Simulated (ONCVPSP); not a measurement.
# Cm (Z = 96) ONCV: all-electron and pseudo phase curves

Cm, optimised norm-conserving Vanderbilt (ONCV), made with ONCVPSP 4.0.1 (LDA (Perdew-Zunger), fully relativistic). Core [Xe] 4f14 5d10, reference 5f7 6s2 6p6 6d1 (charge +2). Waves: 6s: rc 1.30 bohr, ncon 3, nbas 7, qcut 4 1/bohr, 3 projectors, debl 1.3 Ha; 6p: rc 2.55 bohr, ncon 3, nbas 6, qcut 5.4 1/bohr, 2 projectors, debl 2.9 Ha; 6d: rc 3.00 bohr, ncon 3, nbas 8, qcut 4.1 1/bohr, 1 projector; 5f: rc 1.50 bohr, ncon 5, nbas 10, qcut 12.5 1/bohr, 2 projectors, debl 2.3 Ha. Local part: polynomial inside 1.20 bohr (lpopt 2, dvloc0 2 Ha). Core correction: none.

Open shells are filled in proportion to 2j + 1.

In the s channel the program set the typed energies aside and used -2.570, 0.250, 1.550 Ha.

The phase is arctan(r·R′/R) of the radial function R(r), unwrapped; energies in Ha, scanned from -4 to 5 Ha. A pole is an energy at which the radial function vanishes at the test radius. The pseudo phase is shifted by a multiple of π to meet the all-electron one at the reference energy, and phase errors are pseudo minus all-electron; the curves can meet again beyond the range given. Levels narrower than the energy grid can be missing from the lists of poles.

Q: For each channel, where are the poles, and over which energies does the pseudopotential scatter like the atom?

A:

```
channel  radius (bohr)  reference energy (Ha)  poles, all-electron      poles, pseudo  unbroken range about the reference energy with phases within 0.05 rad  phase error 1 Ha above the reference energy (rad)
      s           1.32                  -2.57                 2.76               2.76                                                        the whole range                                             +0.000
   p3/2           2.59                  -1.37          -1.09, 2.95  -1.09, 2.88, 4.78                                                              below 3.7                                             -0.002
   p1/2           2.59                  -1.81          -1.68, 2.19        -1.68, 2.18                                                              below 3.5                                             -0.003
   d5/2           3.05                  -0.53          -0.14, 2.69  -0.14, 1.83, 4.22                                                              below 0.4                                             -0.066
   d3/2           3.05                  -0.56          -0.21, 2.56  -0.21, 1.94, 4.27                                                              below 0.4                                             -0.050
   f7/2           1.52                  -0.74                 0.29               0.29                                                        the whole range                                             +0.000
   f5/2           1.52                  -0.79                 0.18               0.19                                                        the whole range                                             +0.000
```

Note: ghosts flagged at negative energy: s at -1578.8 eV; GHOST(+) flagged for p3/2 at 125.1 eV, s at 197.4 eV. A true bound ghost makes a file unfit for plane-wave use.

Phases in the s channel:

```tsv
E (Ha)	all-electron	pseudo
-3.98	-0.031	-0.031
-3.74	-0.241	-0.241
-3.50	-0.441	-0.441
-3.26	-0.619	-0.618
-3.02	-0.768	-0.767
-2.78	-0.890	-0.890
-2.54	-0.990	-0.990
-2.30	-1.071	-1.071
-2.06	-1.138	-1.138
-1.82	-1.194	-1.194
-1.58	-1.241	-1.241
-1.34	-1.281	-1.281
-1.10	-1.315	-1.315
-0.86	-1.345	-1.345
-0.62	-1.372	-1.371
-0.38	-1.395	-1.395
-0.14	-1.416	-1.416
0.10	-1.435	-1.435
0.34	-1.452	-1.452
0.58	-1.467	-1.467
0.82	-1.482	-1.482
1.06	-1.495	-1.495
1.30	-1.508	-1.508
1.54	-1.519	-1.519
1.78	-1.530	-1.530
2.02	-1.541	-1.541
2.26	-1.551	-1.551
2.50	-1.561	-1.561
2.74	-1.570	-1.570
2.98	-1.579	-1.579
3.22	-1.588	-1.588
3.46	-1.596	-1.596
3.70	-1.605	-1.605
3.94	-1.613	-1.613
4.18	-1.622	-1.622
4.42	-1.630	-1.631
4.66	-1.639	-1.639
4.90	-1.647	-1.648
```

Run time: the ONCVPSP run behind this took 9.8 s of wall time on one thread (processor not recorded).
